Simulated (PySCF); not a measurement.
This PySCF input asks for the NMR shieldings of `CB[SiH2]NCC`, C3H12BNSi; the geometry comes from GFN2-xTB.

```python
import basis_set_exchange as bse
import numpy as np
from pyscf import gto, dft
from pyscf.prop import nmr

atoms = """
C     2.762445   -0.870887    0.608491
B     2.446693    0.569822    0.073149
Si    0.704621    1.152310   -0.593199
N    -0.503782   -0.031549   -0.271413
C    -1.887027    0.092822   -0.651805
C    -2.819515   -0.419504    0.442520
H     3.540332   -0.894922    1.370782
H     3.157745   -1.443478   -0.235221
H     1.903542   -1.424483    0.983414
H     3.345610    1.324862    0.018547
H     0.163676    2.388325    0.016546
H     0.734381    1.493577   -2.043345
H    -0.243913   -0.993812   -0.121437
H    -2.079907    1.150371   -0.835613
H    -2.090560   -0.450377   -1.587000
H    -2.639487    0.124799    1.366022
H    -2.646292   -1.478407    0.625283
H    -3.857320   -0.283153    0.149312
"""
names = dict.fromkeys(["C", "B", "Si", "N", "H"], "pcSseg-1")
basis = {el: gto.basis.parse(bse.get_basis(n, elements=[el], fmt="nwchem")) for el, n in names.items()}
mol = gto.M(atom=atoms, basis=basis, charge=0, verbose=0)
mf = dft.RKS(mol, xc="PBE0")
mf.grids.level = 2
mf.grids.alignment = dft.numint.BLKSIZE   # the property module wants whole blocks of grid points
mf.conv_tol = 1e-9
mf.kernel()

calc = nmr.RKS(mf)   # GIAO
C = mf.mo_coeff
Co = C[:, mf.mo_occ > 0]
resp = mf.gen_response(singlet=True, hermi=2)
def vind(x):   # induced exchange potential for any number of trial vectors
    d = np.einsum("pi,xij,qj->xpq", C, 2 * x.reshape(-1, C.shape[1], Co.shape[1]), Co, optimize=True)
    return np.einsum("xpq,pi,qj->xij", resp(d - d.transpose(0, 2, 1)), C, Co, optimize=True).ravel()
mo1, _ = nmr.rhf.solve_mo1(calc, with_cphf=vind)
sigma = calc.kernel(mo1)
for i, s in enumerate(sigma):   # ppm
    w = np.linalg.eigvalsh((s + s.T) / 2)
    print("%2d %-2s iso %8.1f  s11 %8.1f  s22 %8.1f  s33 %8.1f" % (i, mol.atom_pure_symbol(i), w.mean(), *w))
```

Task: Give the expected output.

Result: 
```
 0 C  iso    165.9  s11    128.8  s22    169.7  s33    199.3
 1 B  iso    -13.9  s11   -124.2  s22    -54.8  s33    137.2
 2 Si iso    404.5  s11    340.4  s22    373.2  s33    499.9
 3 N  iso    246.0  s11    209.5  s22    233.3  s33    295.2
 4 C  iso    143.2  s11    122.0  s22    138.4  s33    169.3
 5 C  iso    164.4  s11    146.0  s22    160.8  s33    186.5
 6 H  iso     29.6  s11     25.8  s22     27.7  s33     35.2
 7 H  iso     31.0  s11     25.8  s22     30.0  s33     37.1
 8 H  iso     29.6  s11     25.4  s22     29.8  s33     33.6
 9 H  iso     21.6  s11     11.4  s22     26.1  s33     27.4
10 H  iso     26.6  s11     22.3  s22     25.7  s33     31.7
11 H  iso     26.5  s11     22.5  s22     24.8  s33     32.1
12 H  iso     32.1  s11     22.4  s22     31.8  s33     42.2
13 H  iso     29.1  s11     23.8  s22     29.6  s33     33.8
14 H  iso     28.4  s11     22.7  s22     27.9  s33     34.5
15 H  iso     30.4  s11     27.1  s22     28.8  s33     35.4
16 H  iso     30.7  s11     27.1  s22     29.2  s33     35.8
17 H  iso     30.6  s11     26.3  s22     27.6  s33     37.9
```

These numbers come from an equivalent density-fitted implementation of the same equations, which agrees with the script to about 0.01 ppm for H and up to a few tenths of a ppm for heavy atoms, so last digits may differ.

Size and cost of the density-fitted run: 169 basis functions, 40 s wall time on 1 thread of an Intel Xeon, shared host; peak memory 0.86 GiB.
